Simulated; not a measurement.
All-electron atom: a nucleus of charge 86.8 with 85 electrons in [Hg] 6p5. Method: scalar-relativistic Kohn-Sham, BLYP, spin-polarised, spherical densities, point nucleus; open shells are filled with parallel spins first (spin-orbit coupling, left out, can overturn this in heavy ions); computed with a radial shooting solver on a logarithmic mesh with Libxc functionals.

Normalised radial functions P(r) = r R(r), r in bohr:

r         6p down
0.002575   0.0067
0.003462   0.0107
0.004654   0.0169
0.006307   0.0267
0.00848    0.0408
0.0114     0.0604
0.01545    0.0859
0.02077    0.1125
0.02793    0.1315
0.03785    0.1259
0.05089    0.0757
0.06842   -0.0246
0.09273   -0.1427
0.1247    -0.1823
0.1676    -0.0647
0.2272     0.1644
0.3054     0.2603
0.4106     0.0515
0.5565    -0.3047
0.7482    -0.3777
1.006     -0.0094
1.363      0.5247
1.833      0.7855
2.464      0.6732
3.34       0.3695
4.49       0.1309
6.037      0.0261

6p down: eigenvalue -24.010 eV, 4 radial nodes at r = 0.0643, 0.183, 0.429, 1.01 bohr, <r> = 2.19 bohr, 90 % of the charge inside 3.19 bohr.

Timing: the calculation behind this took 0.33 s (wall time) on one thread (processor not recorded).
